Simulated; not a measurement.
Values are calculated unless marked as measured or tabulated.
Sb3+, 48 electrons, occupied as [Kr] 4d10 5s2 (the NIST ground configuration). Level of theory: Dirac Kohn-Sham, LDA (Slater exchange, VWN5 correlation), spin-unpolarised, spherical densities, finite nucleus; Fermi nuclear charge, rms radius 4.6802 fm (a radial shooting solver on a logarithmic mesh with Libxc functionals).

Spin-orbit splittings of the eigenvalues, e(l+1/2) - e(l-1/2), with zeta = 2 splitting/(2l+1) and mean radii in bohr:

| shell | occ. | splitting (eV) | zeta (eV) | <r> j=l-1/2 | <r> j=l+1/2 |
|---|---|---|---|---|---|
| 2p | 6 | 251.5 | 167.6 | 0.1033 | 0.1088 |
| 3p | 6 | 46.39 | 30.93 | 0.3212 | 0.3326 |
| 3d | 10 | 9.653 | 3.861 | 0.3035 | 0.3071 |
| 4p | 6 | 8.692 | 5.795 | 0.8314 | 0.8609 |
| 4d | 10 | 1.269 | 0.5074 | 1.014 | 1.027 |
| 4f | 0 | 0.007454 | 0.002130 | 3.539 | 3.545 |
| 5p | 0 | 1.061 | 0.7074 | 2.292 | 2.362 |
| 5d | 0 | 0.1224 | 0.04898 | 3.236 | 3.259 |

Run time: the calculation behind this took 0.18 s (wall time) on one thread (processor not recorded).
